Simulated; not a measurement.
A set of 12 reactions (ligand exchange), with CCSD(T)/CBS values in kJ/mol:

| reaction | ΔE |
| --- | --- |
| `B[SiH](B)O` + `C=C(N)O` → `BOC(=C)N` + `B[SiH2]O` | -144.4 |
| `FC(F)=NP` + CH₃SH → `CSP` + `N=C(F)F` | -36.4 |
| `CB(F)BCl` + `C=N` → `C=NB(C)F` + `BCl` | -105.1 |
| `C[SiH](F)Cl` + NH₃ → `N[SiH](F)Cl` + CH₄ | -65.2 |
| `C=[N][SbH][SiH2]O` + `O[Si](O)(O)S` → `O[SiH2]S[Si](O)(O)O` + `C=[N][SbH2]` | -59.6 |
| `CO[Si]Br` + `CNC` → `CN(C)[Si]Br` + CH₃OH | 24.9 |
| `BO[SiH2][GeH3]` + CH₃SH → `CS[SiH2][GeH3]` + `BO` | 18.3 |
| `B[CH2][SnH2][F]` + `C=C(O)[SiH3]` → `BOC(=C)[SiH3]` + `[CH3][SnH2][F]` | -112.4 |
| `COB[SiH2][SiH3]` + H₂Te → `[SiH3][SiH2][TeH]` + `BOC` | -80.2 |
| `COB[SiH2][SiH3]` + `O=CO` → `O=CO[SiH2][SiH3]` + `BOC` | -91.3 |
| `[F][AlH][SiH2][SiH2][AlH2]` + H–F → `[F][AlH][F]` + `[AlH2][SiH2][SiH3]` | -117.0 |
| `C=C([SiH3])SC` + `ClB[SeH]` → `[SiH3][Se]BCl` + `C=CSC` | -56.2 |

Calculated with an electronic-structure code (gas phase, PBE0-D4/def2-TZVP geometries, no zero-point term in ΔE). CBS: MP2 limit from def2 TZ/QZ plus the TZ coupled-cluster correction, frozen cores. This one scheme is used for every species. Functionals use def2-TZVPP. B3LYP here is the variant with VWN-RPA as its local correlation; programs differ in this. def2 core potentials past Kr. For Br, Ge, Sb, Se, Sn, Te outer-core shells are correlated without core-valence functions, which leaves a few kJ/mol of doubt a bond. Scalar relativity is left out up to krypton. One conformer a species, not always the lowest. Close contacts that the SMILES don't draw, and that count in the energies: Al···F 1.96 Å in `[F][AlH][SiH2][SiH2][AlH2]`.

(1) Give the mean, mean absolute and largest difference (level minus CCSD(T)/CBS, kJ/mol) for: PBE-D4, r2SCAN-D4, PBE0-D4, B3LYP-D4, ωB97X-V, PBE, r2SCAN, PBE0, B3LYP, SCS-MP2/def2-TZVPP, CCSD/def2-TZVPP, HF/def2-QZVPP, SCS-MP2/def2-QZVPP, MP2/CBS(def2). (Estimate.)

The largest T1 diagnostic in the set is 0.016, for `O=CO` (customary mark 0.02).

CCSD(T)/CBS is a level of theory with its own doubt, and the functionals carry their triple-zeta basis error, so these figures describe this set and don't rank the functionals.

Results:

(1) The program gave:
```csv
level,mean,mean absolute,largest
PBE-D4,4.7,8.1,23.1
r2SCAN-D4,0.8,4.1,-8.6
PBE0-D4,3.2,6.3,17.0
B3LYP-D4,-0.6,4.3,-8.8
ωB97X-V,1.3,3.3,7.5
PBE,5.0,8.2,25.1
r2SCAN,0.8,4.0,-8.7
PBE0,3.4,6.2,18.5
B3LYP,-0.1,7.7,-23.0
SCS-MP2/def2-TZVPP,-3.3,5.5,-18.7
CCSD/def2-TZVPP,0.7,3.6,-9.5
HF/def2-QZVPP,-4.4,14.1,-45.1
SCS-MP2/def2-QZVPP,-3.8,5.4,-18.1
MP2/CBS(def2),-4.5,4.8,-13.8
```

Wall-clock times of runs on species here (2 to 14 atoms): PBE-D4/def2-TZVPP single point (45 runs), 0.2 to 6.5 s each on 2 to 4 threads, plus one NVIDIA H100 GPU for one of the runs; r2SCAN-D4/def2-TZVPP single point (45 runs), 0.5 to 9 s each on 2 to 4 threads, plus one NVIDIA H100 GPU for one of the runs; MP2/def2-QZVPP single point (34 runs), 4 to 36 s each on 2 to 4 threads, plus one NVIDIA H100 GPU for one of the runs; PBE0-D4/def2-TZVP vibrational analysis (36 runs), 1.2 s to 3.9 min each on 2 to 4 threads. They ran on various AMD EPYC, Arm Neoverse and Intel Xeon processors (where recorded). Some hosts and some GPUs were shared, and the program was a development build.
